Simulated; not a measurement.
`[CH3][InH][CH3]` + NH₃ → `[CH3][InH-]([CH3])[NH3+]`  (adduct formation)

Program: an electronic-structure code. Geometries: PBE0-D4/def2-TZVP. ΔE: electronic, gas phase. CCSD(T)/CBS adds triple-zeta CCSD(T) − MP2 to the extrapolated MP2 energy (def2 sets, frozen cores). This one scheme is used for every species. DFT in def2-TZVPP. HSE06 is defined as in plane-wave codes. def2 core potentials past Kr. For In outer-core shells are correlated without core-valence functions, which leaves a few kJ/mol of doubt a bond. One conformer a species, not always the lowest.

```json
{"level": "PBE-D4", "ΔE (kcal/mol)": "-16.9", "difference from CCSD(T)/CBS": "1.5"}
{"level": "B97M-V", "ΔE (kcal/mol)": "-17.8", "difference from CCSD(T)/CBS": "0.6"}
{"level": "r2SCAN0-D4", "ΔE (kcal/mol)": "-18.5", "difference from CCSD(T)/CBS": "-0.1"}
{"level": "HSE06-D4", "ΔE (kcal/mol)": "-17.4", "difference from CCSD(T)/CBS": "1.0"}
{"level": "PBE", "ΔE (kcal/mol)": "-15.0", "difference from CCSD(T)/CBS": "3.4"}
{"level": "r2SCAN", "ΔE (kcal/mol)": "-17.7", "difference from CCSD(T)/CBS": "0.7"}
{"level": "CAM-B3LYP", "ΔE (kcal/mol)": "-15.9", "difference from CCSD(T)/CBS": "2.5"}
{"level": "LC-ωPBE", "ΔE (kcal/mol)": "-16.4", "difference from CCSD(T)/CBS": "2.0"}
{"level": "HF/def2-QZVPP", "ΔE (kcal/mol)": "-13.2", "difference from CCSD(T)/CBS": "5.2"}
{"level": "MP2/def2-QZVPP", "ΔE (kcal/mol)": "-18.6", "difference from CCSD(T)/CBS": "-0.2"}
{"level": "CCSD(T)/CBS", "ΔE (kcal/mol)": "-18.4", "difference from CCSD(T)/CBS": "0"}
```

Largest T1 diagnostic among the species: 0.012.

At CCSD(T), def2-SVP lies −3.7 kcal/mol from the extrapolated value and def2-TZVPP +0.1 kcal/mol. Leaving LDA and LC-ωPBE aside and taking each functional with its dispersion term where it has one, the values, not all of them listed here, spread over 2.9 kcal/mol, from r2SCAN0-D4 to BLYP-D4. LDA lies −6.6 kcal/mol from PBE without D4. In def2-TZVPP, CCSD(T) changes the Hartree–Fock value by −4.6 kcal/mol (the triples alone add −0.6 kcal/mol) and MP2 changes it by −5.0 kcal/mol.

CCSD(T)/CBS has its own doubt, a few kJ/mol and more with outer-core shells, so smaller differences from it don't rank the levels.

Wall-clock times of runs on species here (4 to 14 atoms): BLYP-D4/def2-TZVPP single point (3 runs), 0.46 to 6.5 s each; PBE0-D4/def2-TZVPP single point (3 runs), 0.46 to 9 s each; CCSD(T)/def2-SVP single point (3 runs), 0.51 to 22 s each; B97M-V/def2-TZVPP single point (3 runs), 1.2 to 20 s each; CCSD(T)/def2-QZVPP single point, 10 s; PBE0-D4/def2-TZVP vibrational analysis (3 runs), 7.5 s to 9.4 min each. They ran on 2 threads of AMD EPYC 7R13 (where recorded). Some hosts were shared, so the times are rough. The program was a development build.
